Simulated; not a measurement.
Results of a calculation; reference values are marked as such.
Neutral dysprosium, configuration [Xe] 4f9 5d1 6s2 (not the ground configuration).

Level of theory: scalar-relativistic Kohn-Sham, PBE, spin-unpolarised, spherical densities, point nucleus (a radial shooting solver on a logarithmic mesh with Libxc functionals).

Energy parts (eV):
total: -330811.39
kinetic: 356942.22
electron-nucleus: -809195.82
Hartree: 128588.49
exchange-correlation: -7146.27

Orbitals (lengths in bohr, moments of r in powers of bohr; <r^-3> diverges for s and p1/2):
orbital  occ.  eigenvalue (eV)      <r>   <1/r>  <r^-3>
1s          2        -53669.37  0.02111   74.58       -
2s          2        -8943.056  0.08977   17.33       -
2p          6        -7935.100  0.07946   16.09   12810
3s          2        -1996.858   0.2345   6.377       -
3p          6        -1687.495   0.2334   5.976    2724
3d         10        -1289.916   0.2121   5.668   364.6
4s          2        -400.8618   0.5293   2.691       -
4p          6        -298.9031   0.5607   2.469   612.4
4d         10        -160.0811   0.6076   2.180   68.80
5s          2         -52.8291    1.282   1.034       -
5p          6         -28.5116    1.508  0.8664   81.37
4f          9          -9.1882   0.8176   1.613   9.583
6s          2          -4.2649    3.887  0.3230       -
5d          1          -2.3120    2.853  0.4738   2.937

The highest occupied level is 5d at -2.312 eV. The density falls to 0.001 e/bohr^3 at r = 5.18 bohr. Summed over all electrons, <r^2> = 79.96 bohr^2, which gives a Langevin (diamagnetic) susceptibility term of -63.3 x 10^-6 cm^3/mol.

Run time: the run behind this needed 0.17 s on one thread (processor not recorded).
